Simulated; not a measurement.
Consider the isomerisation: `C=C[SiH]([SiH3])Cl` → `Cl[SiH2][SiH]1CC1`.

Computed with an electronic-structure code on PBE0-D4/def2-TZVP structures; ΔE is electronic, products minus reactants. CCSD(T)/CBS adds triple-zeta CCSD(T) − MP2 to the extrapolated MP2 energy (def2 sets, frozen cores). DFT in def2-TZVPP. Each species was taken in one conformer, which may not be the lowest.

| level | ΔE (eV) |
| --- | --- |
| B2PLYP | 0.37 |
| HF/def2-QZVPP | 0.68 |
| MP2/def2-QZVPP | 0.22 |
| MP2/CBS(def2) | 0.21 |

Question: What does CCSD(T)/CBS give? (An estimate is asked.)

Answer: The calculation gave: +0.33 eV. The listed levels differ from it by 0.04, 0.35, -0.11, -0.12 eV.

Largest T1 diagnostic among the species: 0.012.

In def2-TZVPP, CCSD(T) changes the Hartree–Fock value by −0.34 eV (the triples alone add −0.03 eV) and MP2 changes it by −0.46 eV.

CCSD(T)/CBS has its own doubt, a few kJ/mol and more with outer-core shells, so smaller differences from it don't rank the levels.

Wall times of runs on species here (12 atoms): PBE0-D4/def2-TZVPP single point (2 runs), 2.2 to 2.8 s each; PBE0-D4/def2-TZVP vibrational analysis, 2.4 min. They ran on 4 threads of Intel Xeon 6975P-C or Intel Xeon Platinum 8581C. The hosts were shared, so the times are rough. The program was a development build.
